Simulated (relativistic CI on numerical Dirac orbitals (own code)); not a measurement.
Calculated levels, Lv LXXXI

Computed by Dirac-Coulomb-Breit CI, KLI orbitals optimised for each configuration, a model potential for QED, unscaled Slater integrals (own radial code, finite nucleus).

Configuration list (outside the closed core [Ar] 3d10): 4s²4p⁶, 4s²4p⁵4d, 4s²4p⁵4f, 4s4p⁶4d, 4s4p⁶4f, 4s²4p⁵5s, 4p⁶4d², 4p⁵4d³, 4p⁵4d²4f, 4p⁵4d²5s, 4p⁶4f², 4p⁵4d4f², 4p⁵4f³, 4p⁵4f²5s. Double excitations out of closed p, d and f shells are left out; levels of such configurations are missing from the list, as are those of other unlisted configurations, and high levels can miss mixing partners.

```
No.  Configuration  Term  J   E (Ry)    %  Next component (%)       jj configuration (%)
  1         4s²4p⁶    ¹S  0    0.000  100                                   closed (100)
  2       4s²4p⁵4d   ³P°  0   22.631  100                            4p3/2^3 4d3/2 (100)
  3       4s²4p⁵4d   ³P°  1   23.524   60              36 ³D°         4p3/2^3 4d3/2 (99)
  4       4s²4p⁵4d   ³F°  3   23.657   54              39 ¹F°        4p3/2^3 4d3/2 (100)
  5       4s²4p⁵4d   ³D°  2   23.881   53              19 ¹D°        4p3/2^3 4d3/2 (100)
  6       4s²4p⁵4d   ³F°  4   37.589  100                            4p3/2^3 4d5/2 (100)
  7       4s²4p⁵4d   ¹D°  2   37.947   47              42 ³P°        4p3/2^3 4d5/2 (100)
  8       4s²4p⁵4d   ³D°  3   38.667   71              27 ¹F°        4p3/2^3 4d5/2 (100)
  9       4s²4p⁵4d   ¹P°  1   41.127   60              25 ³P°         4p3/2^3 4d5/2 (99)
 10       4s²4p⁵4f    ³D  1   64.466  100                            4p3/2^3 4f5/2 (100)
 11       4s²4p⁵4f    ³G  4   65.154   54               42 ¹G        4p3/2^3 4f5/2 (100)
 12       4s²4p⁵4f    ³D  2   65.307   51               45 ³F         4p3/2^3 4f5/2 (98)
 13       4s²4p⁵4f    ³F  3   65.643   51               23 ³G        4p3/2^3 4f5/2 (100)
 14       4s²4p⁵4f    ³G  5   69.517  100                            4p3/2^3 4f7/2 (100)
 15       4s²4p⁵4f    ¹F  3   69.991   44               41 ³D        4p3/2^3 4f7/2 (100)
 16       4s²4p⁵4f    ³F  4   70.467   71               24 ¹G        4p3/2^3 4f7/2 (100)
 17       4s²4p⁵4f    ¹D  2   70.486   62               28 ³D         4p3/2^3 4f7/2 (98)
 18       4s²4p⁵4d   ³F°  2  108.192   74              20 ¹D°  4p1/2 4p3/2^4 4d3/2 (100)
 19       4s²4p⁵4d   ³D°  1  110.746   48              37 ¹P°  4p1/2 4p3/2^4 4d3/2 (100)
 20       4s²4p⁵4d   ³P°  2  122.773   47              36 ³D°  4p1/2 4p3/2^4 4d5/2 (100)
 21       4s²4p⁵4d   ³F°  3  123.109   44              34 ¹F°  4p1/2 4p3/2^4 4d5/2 (100)
 22        4s4p⁶4d    ³D  1  126.862  100                                 4s 4d3/2 (100)
 23        4s4p⁶4d    ³D  2  127.403   65               35 ¹D             4s 4d3/2 (100)
 24        4s4p⁶4d    ³D  3  141.144   99                                  4s 4d5/2 (99)
 25        4s4p⁶4d    ¹D  2  142.272   65               34 ³D              4s 4d5/2 (99)
 26       4s²4p⁵4f    ³G  3  149.851   73               19 ¹F  4p1/2 4p3/2^4 4f5/2 (100)
 27       4s²4p⁵4f    ³F  2  150.882   44               34 ¹D   4p1/2 4p3/2^4 4f5/2 (99)
 28       4s²4p⁵5s   ³P°  2  151.864  100                               4p3/2^3 5s (100)
 29       4s²4p⁵5s   ¹P°  1  152.213   66              34 ³P°           4p3/2^3 5s (100)
 30       4s²4p⁵4f    ³D  3  154.736   53               30 ³F   4p1/2 4p3/2^4 4f7/2 (99)
```

Energies count from the lowest computed level; ° marks odd parity. Filled j subshells are mostly left out of the jj labels.

The mean weight of the leading LS term, summed over parents, in these 30 levels is 69 %, and that of the leading jj configuration (from the same eigenvectors) 100 %, so jj coupling describes them better and the LS labels are nominal.

At this charge energies of transitions that change n are usually good to better than 1 %, and those within a shell (Δn = 0) to a few per cent.

LS names give the leading component of a level, which can be under half, so a name can repeat, a term be missing and a line seem to break the LS rules.

The calculation behind this took 1.5 s of wall time on one thread of Intel Xeon Platinum 8375C (Ice Lake). The host was shared with other jobs, which can slow a run.
